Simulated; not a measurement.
The chlorine ion Cl4+, configuration [Ne] 3s2 3p1. All-electron calculation, Dirac Kohn-Sham, OLYP, spin-unpolarised, spherical densities, finite nucleus; open shells fill j = l - 1/2 first; Fermi nuclear charge, rms radius 3.3654 fm. Program: a radial shooting solver on a logarithmic mesh with Libxc functionals.

Normalised radial functions P(r) = r R(r) (large component), r in bohr:

```
   r/bohr * 1s1/2, o 2p1/2, + 3s1/2 (the largest magnitude, 2.96, reaches the edge; | marks zero, & curves that meet)
 0.004781                             o+    *
 0.006078                             o+     *
 0.007726                             o+       *
 0.009822                             o+        *
  0.01249                             o+           *
  0.01587                             o +            *
  0.02018                             |o+               *
  0.02565                             |o+                  *
  0.03261                             |o+                    *
  0.04146                             | &                       *
   0.0527                             | +o                       *
    0.067                             | + o                      *
  0.08517                             | +  o                   *
   0.1083                             |+     o              *
   0.1387                            +|        o       *
   0.1764                           + |          o*
   0.2242                         +   |      *     o
    0.285                        +    |  *          o
   0.3624                         +   |*           o
   0.4606                           + *           o
   0.5856                             *+       o
   0.7444                             *    +o
   0.9464                             *  o    +
    1.203                             *o       +
    1.529                             &       +
    1.944                             &    +
    2.472                             &  +
    3.142                             &+
    3.994                             &
    5.078                             &
```

1s1/2: eigenvalue -2817.5 eV, 0 radial nodes, <r> = 0.0910 bohr, 90 % of the charge inside 0.162 bohr. 2p1/2: eigenvalue -257.71 eV, 0 radial nodes, <r> = 0.402 bohr, 90 % of the charge inside 0.666 bohr. 3s1/2: eigenvalue -73.734 eV, 2 radial nodes at r = 0.120, 0.548 bohr, <r> = 1.35 bohr, 90 % of the charge inside 1.99 bohr.

Time and hardware: the run behind this took 0.08 s on one thread (processor not recorded).
